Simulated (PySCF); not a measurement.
Gas-phase reaction: 2 CF3Br + 2 CF ⇌ Br2 + 4 CF2

Computed with PySCF and rigid-rotor harmonic-oscillator thermochemistry at 1 bar. † marks an energy on the PBE0/def2-TZVP geometry and frequencies; other levels use their own. CCSD(T) freezes the core. Open shells (unrestricted): CF (multiplicity 2); the rest are closed-shell singlets. Spin-orbit splitting is ignored; it lowers the true energy and changes the entropy of CF. B3LYP is the form with VWN-RPA correlation. Br: all electrons, no relativistic terms. CCSD(T) isn't extrapolated to the basis-set limit.

```json
[
 {"level": "B3LYP/def2-TZVP†", "ΔH°(298 K), kJ": "64"},
 {"level": "BLYP/def2-TZVP†", "ΔH°(298 K), kJ": "24"},
 {"level": "CCSD(T)/def2-TZVPP†", "ΔH°(298 K), kJ": "(withheld)"},
 {"level": "HF/def2-TZVP†", "ΔH°(298 K), kJ": "(withheld)"},
 {"level": "M06-2X/def2-TZVP†", "ΔH°(298 K), kJ": "(withheld)"},
 {"level": "PBE0/def2-QZVP†", "ΔH°(298 K), kJ": "(withheld)"},
 {"level": "PBE0/def2-TZVP", "ΔH°(298 K), kJ": "110"},
 {"level": "LDA/def2-TZVP†", "ΔH°(298 K), kJ": "117"},
 {"level": "ωB97X-V/def2-TZVP†", "ΔH°(298 K), kJ": "89"}
]
```

Q: What belongs in the gaps?

A: 
- CCSD(T)/def2-TZVPP†, ΔH°(298 K), kJ: 75
- HF/def2-TZVP†, ΔH°(298 K), kJ: 144
- M06-2X/def2-TZVP†, ΔH°(298 K), kJ: 83
- PBE0/def2-QZVP†, ΔH°(298 K), kJ: 105
